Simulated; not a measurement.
# Telling isomers of C2H6O2Si apart by their spectra

These gas-phase data were calculated for one isomer of C2H6O2Si at PBE0-D3(BJ)/def2-SVP (harmonic, unscaled wavenumbers; equilibrium rotational constants with average atomic masses):

- rotational constants: 12.72, 2.203, 1.945 GHz
- all wavenumbers above 1500 cm⁻¹: 3177, 3170, 3064, 3061, 2271, 2265, 1863

Candidates:

(1) `C=C[SiH](O)O`, a singlet
(2) `C[SiH2]OC=O`, a singlet

Problem. Which structure fits?

Solution. Candidate (2). No mode falls between 3300 and 4000 cm⁻¹, where the O–H stretch of (1) would stand.

The same quantities for all candidates:

```tsv
	rotational constants (GHz)	wavenumbers above 1500 cm⁻¹	E above the lowest, PBE0-D3(BJ)/def2-SVP (kcal/mol)
(1)	6.097, 3.064, 2.271	3932, 3919, 3236, 3170, 3139, 2262, 1688	0.0
(2)	12.72, 2.203, 1.945	3177, 3170, 3064, 3061, 2271, 2265, 1863	7.3
```

Each candidate is one conformer. Programs: an electronic-structure code.

Cost: 4 timed runs behind this (inputs of 11 atoms) took 17 s to 1.8 min of wall time each, on 2 threads of Arm Neoverse V1. The hosts were shared with other jobs. The program was a development build.
